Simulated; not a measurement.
Np11+, configuration [Hg] 6p(1/2: 2, 3/2: 0).

Calculated with a radial shooting solver on a logarithmic mesh with Libxc functionals: Dirac Kohn-Sham, PBE, spin-unpolarised, spherical densities, finite nucleus; Fermi nuclear charge, rms radius 5.7436 fm.

Energy parts (eV):
| part | energy |
|---|---|
| total | -784541.38 |
| kinetic | 965231.14 |
| electron-nucleus | -2014638.85 |
| Hartree | 277977.17 |
| exchange-correlation | -13110.84 |

Orbitals (lengths in bohr, moments of r in powers of bohr):
| orbital | occ. | eigenvalue (eV) | <r^2> | <r> | small-component weight |
|---|---|---|---|---|---|
| 1s1/2 | 2 | -118905.3 | 0.0002542 | 0.01344 | 1.30e-01 |
| 2s1/2 | 2 | -22439.77 | 0.003737 | 0.05562 | 3.08e-02 |
| 2p1/2 | 2 | -21675.59 | 0.002566 | 0.04494 | 3.10e-02 |
| 2p3/2 | 4 | -17637.14 | 0.003729 | 0.05531 | 2.61e-02 |
| 3s1/2 | 2 | -5813.871 | 0.02417 | 0.1448 | 1.06e-02 |
| 3p1/2 | 2 | -5460.885 | 0.02167 | 0.1359 | 1.06e-02 |
| 3p3/2 | 4 | -4527.713 | 0.02778 | 0.1545 | 9.13e-03 |
| 3d3/2 | 4 | -3961.998 | 0.02081 | 0.1332 | 9.02e-03 |
| 3d5/2 | 6 | -3773.749 | 0.02243 | 0.1387 | 8.66e-03 |
| 4s1/2 | 2 | -1617.688 | 0.1118 | 0.3144 | 3.87e-03 |
| 4p1/2 | 2 | -1457.060 | 0.1112 | 0.3124 | 3.77e-03 |
| 4p3/2 | 4 | -1212.113 | 0.1384 | 0.3491 | 3.21e-03 |
| 4d3/2 | 4 | -954.6000 | 0.1374 | 0.3453 | 3.00e-03 |
| 4d5/2 | 6 | -909.6441 | 0.1460 | 0.3562 | 2.87e-03 |
| 4f5/2 | 6 | -571.2901 | 0.1384 | 0.3440 | 2.53e-03 |
| 4f7/2 | 8 | -559.4364 | 0.1426 | 0.3494 | 2.48e-03 |
| 5s1/2 | 2 | -490.1106 | 0.4718 | 0.6499 | 1.27e-03 |
| 5p1/2 | 2 | -426.6225 | 0.5085 | 0.6734 | 1.18e-03 |
| 5p3/2 | 4 | -366.5354 | 0.6262 | 0.7478 | 9.97e-04 |
| 5d3/2 | 4 | -271.7953 | 0.7613 | 0.8211 | 8.20e-04 |
| 5d5/2 | 6 | -262.4280 | 0.8052 | 0.8447 | 7.82e-04 |
| 6s1/2 | 2 | -195.1872 | 1.841 | 1.289 | 4.13e-04 |
| 6p1/2 | 2 | -172.5565 | 2.088 | 1.372 | 3.71e-04 |
| 6p3/2 | 0 | -156.7730 | 2.485 | 1.497 | 3.24e-04 |

The highest occupied level is 6p1/2 at -172.56 eV. For comparison, the ionisation energy in NIST's Atomic Spectra Database is 179 eV (theoretical). In exact Kohn-Sham theory the highest level is minus the ionisation energy; the functional's error, spin-orbit coupling or QED terms that a run lacks, the filling of open shells and the uncertainty of a tabulated value can all part the two. Summed over all electrons, <r^2> = 25.05 bohr^2, which gives a Langevin (diamagnetic) susceptibility term of -19.8 x 10^-6 cm^3/mol. The density falls to 0.001 e/bohr^3 at r = 2.58 bohr.

Beside tabulated values, note that spin-unpolarised runs miss the spin-polarisation part of the exchange energy of open shells.

Time and hardware: the calculation behind this took 0.16 s on one thread (processor not recorded).
